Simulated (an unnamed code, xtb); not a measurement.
# Two structures of C5H7BSe

Structure a: `Bc1cc(C)c[se]1`, a singlet. Structure b: a singlet given by its coordinates. Both are isolated molecules in the gas phase, relaxed with r2SCAN-D4/def2-SVP; the shapes shown needn't be the lowest conformers.

a (Å):

```yaml
atoms:
  - { symbol: C, position_ang: [0.8775, -1.3519, -0.8799] }
  - { symbol: C, position_ang: [-0.1927, -0.4864, -1.0915] }
  - { symbol: C, position_ang: [-1.2772, -0.5545, -0.1757] }
  - { symbol: C, position_ang: [-2.4987, 0.3138, -0.2729] }
  - { symbol: C, position_ang: [-1.0850, -1.5069, 0.8135] }
  - { symbol: B, position_ang: [2.1558, -1.5010, -1.6859] }
  - { symbol: Se, position_ang: [0.5201, -2.4007, 0.6471] }
  - { symbol: H, position_ang: [3.0039, -2.3048, -1.3764] }
  - { symbol: H, position_ang: [2.3195, -0.7946, -2.6545] }
  - { symbol: H, position_ang: [-0.1817, 0.2125, -1.9349] }
  - { symbol: H, position_ang: [-3.0126, 0.1688, -1.2373] }
  - { symbol: H, position_ang: [-2.2326, 1.3815, -0.2048] }
  - { symbol: H, position_ang: [-3.2164, 0.0924, 0.5297] }
  - { symbol: H, position_ang: [-1.7817, -1.7367, 1.6225] }
```

b (Å):

```csv
atom,x (Å),y (Å),z (Å)
C,0.5021,-1.0041,-0.6960
C,-0.4979,-0.4659,-1.7106
C,-1.8113,-0.2524,-1.4349
C,-1.3383,-1.9815,0.7370
C,-0.0810,-1.9764,0.2742
B,0.5473,0.5389,-0.3943
Se,-2.6851,-0.7662,0.1465
H,1.2805,1.2381,-1.0531
H,-0.1287,1.0025,0.4879
H,1.3878,-1.3972,-1.2120
H,-0.1410,-0.2346,-2.7191
H,-2.4781,0.1766,-2.1902
H,-1.7084,-2.7358,1.4363
H,0.5821,-2.7801,0.6176
```

Close contacts (Å): C1–C2 1.52, C1–C5 1.49, C1–B6 1.57, C2–C3 1.36, C2–B6 1.96, C3–Se7 1.88, C4–C5 1.34, C4–Se7 1.91, C1–H10 1.10, C2–H11 1.09, C3–H12 1.10, C4–H13 1.09, C5–H14 1.10, B6–H8 1.21, B6–H9 1.20.

Problem. Estimate E(b) − E(a) at the level CCSD(T)/def2-SVP + ΔMP2/def2-TZVPP.

Solution. Calculated at CCSD(T)/def2-SVP + ΔMP2/def2-TZVPP: E(b) − E(a) = +1.195 eV, so structure a lies lower.

How the difference moves with the method:

| level | geometry | E(b) − E(a) (eV) | departure from the last row (eV) | job, with rough time for the two |
| --- | --- | --- | --- | --- |
| r2SCAN-D4/def2-SVP | r2SCAN-D4/def2-SVP | +1.248 | +0.053 | optimisation, 60 s |
| HF/def2-SVP | r2SCAN-D4/def2-SVP | +1.371 | +0.176 | part of the CCSD(T) run |
| MP2/def2-SVP | r2SCAN-D4/def2-SVP | +1.350 | +0.155 | part of the CCSD(T) run |
| CCSD(T)/def2-SVP | r2SCAN-D4/def2-SVP | +1.201 | +0.006 | single point |
| CCSD(T)/def2-SVP + ΔMP2/def2-TZVPP | r2SCAN-D4/def2-SVP | +1.195 |  | single point, 2.1 min |

None of the levels shown reverses the order. The largest departure from CCSD(T)/def2-SVP + ΔMP2/def2-TZVPP is that of HF/def2-SVP, 0.176 eV. Levels run at GFN2-xTB geometries aren't shown. The last row adds to CCSD(T) the change of the MP2 difference between the two basis sets, here −0.006 eV.

With thermal terms from frequencies at re-optimised GFN2-xTB minima (ideal gas, soft modes damped towards free rotors, one conformer each, 298.15 K, 1 atm): on the last row, ΔE + ΔZPE = +1.199, ΔH = +1.178, ΔG = +1.232 eV.

The correlated steps freeze 15 core orbitals; the filled d shell of Se is correlated, in a basis made for valence electrons. Programs: unnamed code, xtb 6.7.1; the last row on 4 threads of Arm Neoverse V1 on a shared host.
